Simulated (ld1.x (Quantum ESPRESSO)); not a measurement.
## Sc: RRKJ pseudisation with PBE, scalar-relativistic reference atom.

ld1.x (Quantum ESPRESSO) 7.5 was run on this input:

```
&input
   title='Sc', zed=21., rel=1, dft='PBE', iswitch=3,
   config='[Ar] 3d1 4s2 4p0',
   nld=3, rlderiv=3.40, eminld=-4.0, emaxld=5.0, deld=0.02
 /
 &inputp
   pseudotype=2, tm=.false., lloc=0,
   nlcc=.false.,
   file_pseudopw='Sc.UPF', file_wfcaegen='ae.wfc', file_wfcncgen='nc.wfc', file_beta='beta', file_chi='chi'
 /
3
3P  2  1   6.00   0.00  1.00  1.00  0.0
3D  3  2   1.00   0.00  2.15  2.15  0.0
4S  1  0   2.00   0.00  3.15  3.15  0.0
 &test
   configts(1)='3p6 3d1 4s2 4p0'
 /
```

Command:

```bash
ld1.x < Sc.in > Sc.out
```

The program printed (shortened: banner, matrices, multipoles, cross overlaps and the repeated all-electron block are left out):

```
Program LD1 v.7.5
     --------------------------- All-electron run ----------------------------

     Sc
     scalar relativistic calculation

     atomic number is 21.00
     dft =PBE   lsd =0 sic =0 latt =0  beta=0.20 tr2=1.0E-14
     Exchange-correlation= PBE
                           (   1   4   3   4   0   0   0)
     mesh =1173 r(mesh) = 100.03074 a.u. xmin = -7.00 dx = 0.01250
     1 Ry =  13.60569312 eV, c = 137.03599908

     n l     nl                  e(Ry)          e(Ha)          e(eV)
     1 0     1S 1( 2.00)      -323.1935      -161.5967     -4397.2714
     2 0     2S 1( 2.00)       -34.8626       -17.4313      -474.3293
     2 1     2P 1( 6.00)       -28.5366       -14.2683      -388.2602
     3 0     3S 1( 2.00)        -4.0453        -2.0226       -55.0389
     3 1     3P 1( 6.00)        -2.4714        -1.2357       -33.6245
     3 2     3D 1( 1.00)        -0.2376        -0.1188        -3.2333
     4 0     4S 1( 2.00)        -0.3074        -0.1537        -4.1829
     4 1     4P 1( 0.00)        -0.1078        -0.0539        -1.4672

     final scf error:  6.8E-15 reached in  24 iterations

     Etot =   -1528.114898 Ry,    -764.057449 Ha,  -20791.062353 eV

     Ekin =    1539.719939 Ry,     769.859969 Ha,   20948.956985 eV
     Encl =   -3630.004249 Ry,   -1815.002125 Ha,  -49388.723849 eV
     Eh   =     639.917212 Ry,     319.958606 Ha,    8706.517205 eV
     Exc  =     -77.747799 Ry,     -38.873899 Ha,   -1057.812693 eV

     normalization and overlap integrals

     s(1S/1S) =  1.000000  <r> =   0.0730  <r2> =    0.0072  r(max) =   0.0476
     s(2S/2S) =  1.000000  <r> =   0.3435  <r2> =    0.1396  r(max) =   0.2845
     s(2P/2P) =  1.000000  <r> =   0.3077  <r2> =    0.1170  r(max) =   0.2329
     s(3S/3S) =  1.000000  <r> =   1.0748  <r2> =    1.3329  r(max) =   0.9213
     s(3P/3P) =  1.000000  <r> =   1.1685  <r2> =    1.6103  r(max) =   0.9685
     s(3D/3D) =  1.000000  <r> =   1.8688  <r2> =    4.8199  r(max) =   1.0974
     s(4S/4S) =  1.000000  <r> =   3.7207  <r2> =   15.9307  r(max) =   3.1361
     s(4P/4P) =  1.000000  <r> =   5.0669  <r2> =   30.1083  r(max) =   4.0268

     ------------------------ End of All-electron run ------------------------

     --------------------- Generating NC pseudopotential ---------------------

      Generating local pot.: lloc=0, matching radius rcloc =   3.1500

      Wfc   3P  rcut= 1.005  Estimated cut-off energy=      172.25 Ry
      This function has    0 nodes for 0 < r <    1.005

      Wfc   3D  rcut= 2.129  Estimated cut-off energy=       51.49 Ry
      This function has    0 nodes for 0 < r <    2.129

     ------------------- End of pseudopotential generation -------------------

     Computing logarithmic derivative in   3.40160

       Warning: n=2, l=1 expected 0 nodes, found 1
       Setting wfc to zero for this iteration
       (This warning will only be printed once per wavefunction)

     Computing logarithmic derivative in   3.40160
     Computing the partial wave expansion
       no projector for channel:   0
     R is outside the sphere for l=    1 j= 0.00
     R is outside the sphere for l=    2 j= 0.00

     ---------------------- Testing the pseudopotential ----------------------

     Sc
     scalar relativistic calculation

     atomic number is 21.00   valence charge is  9.00
     dft =PBE   lsd =0 sic =0 latt =0  beta=0.20 tr2=1.0E-14
     mesh =1173 r(mesh) = 100.03074 xmin = -7.00 dx = 0.01250

     n l     nl             e AE (Ry)        e PS (Ry)    De AE-PS (Ry)
     2 1     3P   1( 6.00)       -2.47136       -2.47136       -0.00000
     3 2     3D   1( 1.00)       -0.23765       -0.23765        0.00000
     1 0     4S   1( 2.00)       -0.30744       -0.30744        0.00000
     3 1     4P   1( 0.00)       -0.10784       -0.07864       -0.02920  !

     eps = 8.4E-15  iter = 72

     Etot =   -1528.114898 Ry,    -764.057449 Ha,  -20791.062353 eV
     Etotps =   -57.903781 Ry,     -28.951890 Ha,    -787.821069 eV

     Ekin =      29.824778 Ry,      14.912389 Ha,     405.786776 eV
     Encl =     -74.355127 Ry,     -37.177563 Ha,   -1011.653037 eV
     Ehrt =      44.713334 Ry,      22.356667 Ha,     608.355907 eV
     Ecxc =      -8.461787 Ry,      -4.230893 Ha,    -115.128472 eV
     Epseu=     -49.624980 Ry,     -24.812490 Ha,    -675.182243 eV

     ---------------------- End of pseudopotential test ----------------------
```

Generation and configuration tests took about 3.1 s on one core of a shared server CPU.

Transferability test of the new file with ld1.x, input:

```
&input
   title='Sc', zed=21., rel=1, dft='PBE', iswitch=2,
   config='[Ar] 3d1 4s2 4p0'
 /
 &test
   file_pseudo='Sc.UPF', nconf=8,
   configts(1)='3p6 3d1 4s2 4p0',
   configts(2)='3p6 3d1 4s1 4p0',
   configts(3)='3p6 3d1 4s0 4p0',
   configts(4)='3p6 3d0 4s0 4p0',
   configts(5)='3p6 3d1 4s1 4p1',
   configts(6)='3p6 3d0 4s2 4p0',
   configts(7)='3p6 3d1 4s0 4p1',
   configts(8)='3p6 3d1 4s1.5 4p0'
 /
```

```bash
ld1.x < Sc.test.in > Sc.test.out
```

Pseudopotential blocks of its output, shortened (energy terms left out; the distinct warnings before each block abridged to one line each):

```
     Warning: convergence not achieved
     Warning: n=2, l=1 expected 0 nodes, found 1
     ---------------------- Testing the pseudopotential ----------------------

     n l     nl             e AE (Ry)        e PS (Ry)    De AE-PS (Ry)
     2 1     3P   1( 6.00)       -2.47136       -2.47136       -0.00000
     3 2     3D   1( 1.00)       -0.23765       -0.23765        0.00000
     1 0     4S   1( 2.00)       -0.30744       -0.30744        0.00000
     3 1     4P   1( 0.00)       -0.10784       -0.07864       -0.02920  !

     eps = 5.2E-14  iter =201

     Etot =   -1528.114898 Ry,    -764.057449 Ha,  -20791.062354 eV
     Etotps =   -57.903781 Ry,     -28.951890 Ha,    -787.821069 eV

     ---------------------- End of pseudopotential test ----------------------

          Warning: convergence not achieved
     ---------------------- Testing the pseudopotential ----------------------

     n l     nl             e AE (Ry)        e PS (Ry)    De AE-PS (Ry)
     2 1     3P   1( 6.00)       -2.98553       -2.98124       -0.00429
     3 2     3D   1( 1.00)       -0.73259       -0.73059       -0.00200
     1 0     4S   1( 1.00)       -0.71496       -0.71460       -0.00035
     3 1     4P   1( 0.00)       -0.46454       -0.40767       -0.05687  !

     eps = 3.2E-13  iter =201

     Etot =   -1527.608007 Ry,    -763.804003 Ha,  -20784.165754 eV
     Etotps =   -57.396967 Ry,     -28.698484 Ha,    -780.925524 eV
     dEtot_ae =       0.506891 Ry
     dEtot_ps =       0.506813 Ry,   Delta E=       0.000078 Ry

     ---------------------- End of pseudopotential test ----------------------

          ---------------------- Testing the pseudopotential ----------------------

     n l     nl             e AE (Ry)        e PS (Ry)    De AE-PS (Ry)
     2 1     3P   1( 6.00)       -3.59787       -3.59007       -0.00781  !
     3 2     3D   1( 1.00)       -1.31651       -1.31220       -0.00431
     1 0     4S   1( 0.00)       -1.16788       -1.16694       -0.00094
     3 1     4P   1( 0.00)       -0.86361       -0.76605       -0.09756  !

     eps = 3.8E-15  iter = 16

     Etot =   -1526.669560 Ry,    -763.334780 Ha,  -20771.397535 eV
     Etotps =   -56.459414 Ry,     -28.229707 Ha,    -768.169460 eV
     dEtot_ae =       1.445338 Ry
     dEtot_ps =       1.444367 Ry,   Delta E=       0.000971 Ry

     ---------------------- End of pseudopotential test ----------------------

          ---------------------- Testing the pseudopotential ----------------------

     n l     nl             e AE (Ry)        e PS (Ry)    De AE-PS (Ry)
     2 1     3P   1( 6.00)       -4.74819       -4.73694       -0.01125  !
     3 2     3D   1( 0.00)       -2.37412       -2.33746       -0.03666  !
     1 0     4S   1( 0.00)       -1.83203       -1.83062       -0.00141
     3 1     4P   1( 0.00)       -1.44936       -1.25504       -0.19432  !

     eps = 5.5E-15  iter = 19

     Etot =   -1524.841626 Ry,    -762.420813 Ha,  -20746.527221 eV
     Etotps =   -54.646654 Ry,     -27.323327 Ha,    -743.505610 eV
     dEtot_ae =       3.273272 Ry
     dEtot_ps =       3.257126 Ry,   Delta E=       0.016146 Ry

     ---------------------- End of pseudopotential test ----------------------

          Warning: convergence not achieved
     ---------------------- Testing the pseudopotential ----------------------

     n l     nl             e AE (Ry)        e PS (Ry)    De AE-PS (Ry)
     2 1     3P   1( 6.00)       -2.56557       -2.60644        0.04087  !
     3 2     3D   1( 1.00)       -0.32086       -0.35893        0.03808  !
     1 0     4S   1( 1.00)       -0.35816       -0.38176        0.02360  !
     3 1     4P   1( 1.00)       -0.14936       -0.13298       -0.01638  !

     eps = 2.8E-13  iter =201

     Etot =   -1527.910635 Ry,    -763.955318 Ha,  -20788.283225 eV
     Etotps =   -57.664918 Ry,     -28.832459 Ha,    -784.571182 eV
     dEtot_ae =       0.204262 Ry
     dEtot_ps =       0.238862 Ry,   Delta E=      -0.034600 Ry

     ---------------------- End of pseudopotential test ----------------------

          ---------------------- Testing the pseudopotential ----------------------

     n l     nl             e AE (Ry)        e PS (Ry)    De AE-PS (Ry)
     2 1     3P   1( 6.00)       -3.36895       -3.36881       -0.00014
     3 2     3D   1( 0.00)       -1.04314       -1.02445       -0.01869  !
     1 0     4S   1( 2.00)       -0.83084       -0.82553       -0.00532  !
     3 1     4P   1( 0.00)       -0.54780       -0.46437       -0.08343  !

     eps = 9.9E-15  iter = 21

     Etot =   -1527.498884 Ry,    -763.749442 Ha,  -20782.681065 eV
     Etotps =   -57.292463 Ry,     -28.646232 Ha,    -779.503675 eV
     dEtot_ae =       0.616013 Ry
     dEtot_ps =       0.611317 Ry,   Delta E=       0.004696 Ry

     ---------------------- End of pseudopotential test ----------------------

          ---------------------- Testing the pseudopotential ----------------------

     n l     nl             e AE (Ry)        e PS (Ry)    De AE-PS (Ry)
     2 1     3P   1( 6.00)       -3.07339       -3.12443        0.05105  !
     3 2     3D   1( 1.00)       -0.80993       -0.85736        0.04743  !
     1 0     4S   1( 0.00)       -0.76187       -0.78924        0.02737  !
     3 1     4P   1( 1.00)       -0.50828       -0.47290       -0.03538  !

     eps = 1.9E-15  iter = 14

     Etot =   -1527.355903 Ry,    -763.677951 Ha,  -20780.735705 eV
     Etotps =   -57.085129 Ry,     -28.542565 Ha,    -776.682748 eV
     dEtot_ae =       0.758995 Ry
     dEtot_ps =       0.818652 Ry,   Delta E=      -0.059657 Ry

     ---------------------- End of pseudopotential test ----------------------

          Warning: convergence not achieved
     ---------------------- Testing the pseudopotential ----------------------

     n l     nl             e AE (Ry)        e PS (Ry)    De AE-PS (Ry)
     2 1     3P   1( 6.00)       -2.71495       -2.71296       -0.00200
     3 2     3D   1( 1.00)       -0.47295       -0.47211       -0.00084
     1 0     4S   1( 1.50)       -0.50481       -0.50473       -0.00008
     3 1     4P   1( 0.00)       -0.27901       -0.23652       -0.04249  !

     eps = 5.5E-14  iter =201

     Etot =   -1527.912469 Ry,    -763.956235 Ha,  -20788.308178 eV
     Etotps =   -57.701351 Ry,     -28.850676 Ha,    -785.066879 eV
     dEtot_ae =       0.202428 Ry
     dEtot_ps =       0.202429 Ry,   Delta E=      -0.000001 Ry

     ---------------------- End of pseudopotential test ----------------------
```
